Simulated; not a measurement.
Pa3.125+, configuration [Hg] 5f2 6p(1/2: 2, 3/2: 3.875) (fractional occupations, a model configuration). Method: Dirac Kohn-Sham, PBE, spin-unpolarised, spherical densities, finite nucleus; open shells fill j = l - 1/2 first; Fermi nuclear charge, rms radius 5.6995 fm; computed with a radial shooting solver on a logarithmic mesh with Libxc functionals. Some entries of the table are withheld. Estimate them.

orbital   occ.  eigenvalue (eV)  r(max) (bohr)
1s1/2        2        -112652.6       0.008290
2s1/2        2        -20972.55        0.04938
2p1/2        2        -20236.22        0.03532
2p3/2        4        -16611.24        0.04413
3s1/2        2        -5291.131         0.1393
3p1/2        2        -4952.074         0.1290
3p3/2        4        -4119.365         0.1465
3d3/2        4        -3572.963         0.1128
3d5/2        6        -3402.981         0.1174
4s1/2        2        -1355.263            (1)
4p1/2        2        -1202.170         0.3062
4p3/2        4        -986.3339         0.3403
4d3/2        4        -739.9064         0.3284
4d5/2        6        -700.0770         0.3382
4f5/2        6        -376.5606         0.2887
4f7/2        8        -366.2941         0.2931
5s1/2        2        -316.3696         0.6477
5p1/2        2        -257.4158            (2)
5p3/2        4        -207.2297            (3)
5d3/2        4        -120.6299         0.8026
5d5/2        6        -113.2283         0.8265
6s1/2        2              (4)          1.386
6p1/2        2         -51.8327          1.514
6p3/2    3.875         -43.3549          1.698
5f5/2        2         -25.8649          1.099
5f7/2        0         -25.1086          1.121

Answer. 
(1) 4s1/2 r(max) (bohr): 0.3103
(2) 5p1/2 r(max) (bohr): 0.6673
(3) 5p3/2 r(max) (bohr): 0.7390
(4) 6s1/2 eigenvalue (eV): -68.8679

Cost: the run behind this took 0.25 s of wall time on one thread (processor not recorded).
